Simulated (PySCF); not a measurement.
A survey of ²⁹Si NMR shifts

[PySCF 2.14: σ from GIAO-PBE0/pcSseg-1; GFN2-xTB structure; a single conformation; one averaged value for each set of equivalent atoms; in vacuum; no relativistic terms]

Shieldings were converted by a linear fit to measured shifts: ²⁹Si (scatter 8.9 ppm rms, 25.8 ppm with the 6 outliers that the fit left out vs TMS, solution or neat liquid). A few per cent of atoms miss by over 2 rms, more outside the fitted compound classes.

Question: Give the ²⁹Si shifts of `C#CC1=C(F)[SiH2]O[C@@H]1OC`, `C[SiH2][SiH2][SiH2]O[SiH3]`, `C[SiH2][Si@H](O)[SiH2][SiH3]`, `C[Si@H](O)[SiH]([SiH3])[SiH3]`, `C[Si@@H]([SiH3])O[SiH2][SiH3]`, `CC(C)C/C=C(\Cl)[SiH2][SiH3]`.

Answer: 
| compound | environment | δ (ppm) |
| --- | --- | --- |
| C#CC1=C(F)[SiH2]O[C@@H]1OC | silicon bonded to C, O, 2 H, in a 5-membered ring | -24.6 |
| [CH3:1][SiH2:2][SiH2:3][SiH2:4][O:5][SiH3:6] | Si4: silicon bonded to O, Si, 2 H | -26.3 |
| [CH3:1][SiH2:2][SiH2:3][SiH2:4][O:5][SiH3:6] | Si6: silicon bonded to O, 3 H | -40.6 |
| [CH3:1][SiH2:2][SiH2:3][SiH2:4][O:5][SiH3:6] | Si2: silicon bonded to C, Si, 2 H | -70.4 |
| [CH3:1][SiH2:2][SiH2:3][SiH2:4][O:5][SiH3:6] | Si3: silicon bonded to 2 Si, 2 H | -109.7 |
| [CH3:1][SiH2:2][Si@H:3]([OH:4])[SiH2:5][SiH3:6] | Si3: silicon bonded to O, 2 Si, H | -11.8 |
| [CH3:1][SiH2:2][Si@H:3]([OH:4])[SiH2:5][SiH3:6] | Si2: silicon bonded to C, Si, 2 H | -72.6 |
| [CH3:1][SiH2:2][Si@H:3]([OH:4])[SiH2:5][SiH3:6] | Si6: silicon bonded to Si, 3 H | -108.1 |
| [CH3:1][SiH2:2][Si@H:3]([OH:4])[SiH2:5][SiH3:6] | Si5: silicon bonded to 2 Si, 2 H | -115.6 |
| [CH3:1][Si@H:2]([OH:3])[SiH:4]([SiH3:5])[SiH3:6] | Si2: silicon bonded to C, O, Si, H | -2.3 |
| [CH3:1][Si@H:2]([OH:3])[SiH:4]([SiH3:5])[SiH3:6] | Si5: silicon bonded to Si, 3 H | -99.0 |
| [CH3:1][Si@H:2]([OH:3])[SiH:4]([SiH3:5])[SiH3:6] | Si6: silicon bonded to Si, 3 H | -100.2 |
| [CH3:1][Si@H:2]([OH:3])[SiH:4]([SiH3:5])[SiH3:6] | Si4: silicon bonded to 3 Si, H | -125.7 |
| [CH3:1][Si@@H:2]([SiH3:3])[O:4][SiH2:5][SiH3:6] | Si2: silicon bonded to C, O, Si, H | -11.4 |
| [CH3:1][Si@@H:2]([SiH3:3])[O:4][SiH2:5][SiH3:6] | Si5: silicon bonded to O, Si, 2 H | -32.6 |
| [CH3:1][Si@@H:2]([SiH3:3])[O:4][SiH2:5][SiH3:6] | Si6: silicon bonded to Si, 3 H | -106.0 |
| [CH3:1][Si@@H:2]([SiH3:3])[O:4][SiH2:5][SiH3:6] | Si3: silicon bonded to Si, 3 H | -109.1 |
| [CH3:1][CH:2]([CH3:3])[CH2:4]/[CH:5]=[C:6](\[Cl:7])[SiH2:8][SiH3:9] | Si8: silicon bonded to C, Si, 2 H | -61.9 |
| [CH3:1][CH:2]([CH3:3])[CH2:4]/[CH:5]=[C:6](\[Cl:7])[SiH2:8][SiH3:9] | Si9: silicon bonded to Si, 3 H | -103.1 |

Timing: 6 timed runs behind this (PBE0/pcSseg-1 NMR shielding; inputs of 17 to 24 atoms) needed 27 to 90 s of wall time each (median 43 s), on one thread of Arm Neoverse N1 or Arm Neoverse V1. The hosts were shared with other jobs, which can slow a run.
